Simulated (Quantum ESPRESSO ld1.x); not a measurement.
Results of a calculation; reference values are marked as such.
All-electron atom: the berkelium ion Bk60+ in [Ar] 3d10 4s2 4p4 4d3 (not the ground configuration). Code: ld1.x of Quantum ESPRESSO 7.5. Model: scalar-relativistic Kohn-Sham, LDA (Slater exchange, Perdew-Zunger correlation), spin-polarised, spherical densities, point nucleus; open shells are filled with parallel spins first.

Radial electron density D(r) = 4 pi r^2 rho(r):

```
   r/bohr * D(r) (the largest magnitude, 190, reaches the edge; | marks zero)
 0.001906 |                 *
 0.002423 |                      *
 0.003056 |                           *
 0.003885 |                                *
 0.004899 |                                    *
 0.006228 |                                       *
 0.007917 |                                        *
 0.009985 |                                       *
  0.01269 |                                    *
  0.01601 |                                   *
  0.02035 |                                     *
  0.02587 |                                            *
  0.03262 |                                                    *
  0.04147 |                                                      *
  0.05272 |                                                *
  0.06649 |                                         *
  0.08452 |                                           *
   0.1066 |                                                 *
   0.1355 |                                          *
   0.1723 |                         *
   0.2172 |                *
   0.2762 |              *
   0.3511 |       *
   0.4428 | *
   0.5629 *
   0.7098 *
   0.9024 *
```

D(r) has 3 maxima, at r = 0.00767, 0.0389, 0.109 bohr, and minima at 0.0159, 0.0709 bohr, inside which lie 1.82, 10.82 electrons.

Time and hardware: the run behind this needed 0.76 s on one thread of Intel Xeon at 2.6 GHz. The host was shared with other jobs, which can slow a run.
